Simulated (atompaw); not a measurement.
**Mn PAW (atompaw): all-electron and pseudo phase curves**

```
Element                 : Mn (Z = 25)
Generator               : atompaw 4.2.0.5
Type                    : PAW
Functional              : PBE
Relativity              : scalar-relativistic
Frozen core             : [Ne]
Valence charge          : 15
Reference configuration : 3s2 3p6 3d5 4s2 4p0
Partial waves           : 3s (bound): rc 1.40 bohr; 4s (bound): rc 1.25 bohr; 3p (bound): rc 1.10 bohr; 4p (bound, empty): rc 1.75 bohr; 3d (bound): rc 2.20 bohr; 3d channel at 2.4 Ry: rc 2.20 bohr
Local potential         : ultrasoft scheme with l = 3 at 1 Ry, radius 1.65 bohr
Core correction         : smooth core density matched at 1.65 bohr
Augmentation charge     : sinc compensation charge, radius 2.10 bohr; PAW radius 2.20 bohr; waves and projectors: custom polynom vanderbiltortho
```

The phase is arctan(r·u′/u) with u = r·R(r), unwrapped; energies in Ry, scanned from -8 to 5 Ry. A pole is an energy at which the radial function vanishes at the test radius. The pseudo phase is shifted by a multiple of π to meet the all-electron one at the reference energy, and phase errors are pseudo minus all-electron; the curves can meet again beyond the range given. Levels narrower than the energy grid can be missing from the lists of poles.

```json
{"channel": "s", "radius (bohr)": "2.21", "reference energy (Ry)": "-0.38", "poles, all-electron": "-6.28, 3.41", "poles, pseudo": "-6.28, 3.36", "unbroken range about the reference energy with phases within 0.05 rad": "the whole range", "phase error 1 Ry above the reference energy (rad)": "-0.001"}
{"channel": "p", "radius (bohr)": "2.21", "reference energy (Ry)": "-0.10", "poles, all-electron": "-3.94, 4.57", "poles, pseudo": "-3.94, 4.50", "unbroken range about the reference energy with phases within 0.05 rad": "the whole range", "phase error 1 Ry above the reference energy (rad)": "-0.001"}
{"channel": "d", "radius (bohr)": "2.21", "reference energy (Ry)": "-0.50", "poles, all-electron": "-0.19", "poles, pseudo": "-0.19", "unbroken range about the reference energy with phases within 0.05 rad": "the whole range", "phase error 1 Ry above the reference energy (rad)": "+0.003"}
```

Phases in the s channel:

```csv
E (Ry),all-electron,pseudo
-8.00,1.392,1.392
-7.52,1.383,1.383
-7.04,1.368,1.368
-6.56,1.319,1.319
-6.08,-1.722,-1.722
-5.60,-1.764,-1.764
-5.12,-1.783,-1.783
-4.64,-1.800,-1.800
-4.16,-1.818,-1.818
-3.68,-1.840,-1.840
-3.20,-1.867,-1.867
-2.72,-1.902,-1.902
-2.24,-1.950,-1.950
-1.76,-2.021,-2.021
-1.28,-2.135,-2.135
-0.80,-2.345,-2.345
-0.32,-2.787,-2.787
0.16,-3.536,-3.536
0.64,-4.093,-4.094
1.12,-4.359,-4.361
1.60,-4.498,-4.500
2.08,-4.583,-4.585
2.56,-4.641,-4.643
3.04,-4.685,-4.688
3.52,-4.720,-4.724
4.00,-4.751,-4.756
4.48,-4.780,-4.787
4.96,-4.809,-4.819
```

Time and hardware: the atompaw run behind this took 5 s (wall time) on one thread (processor not recorded).
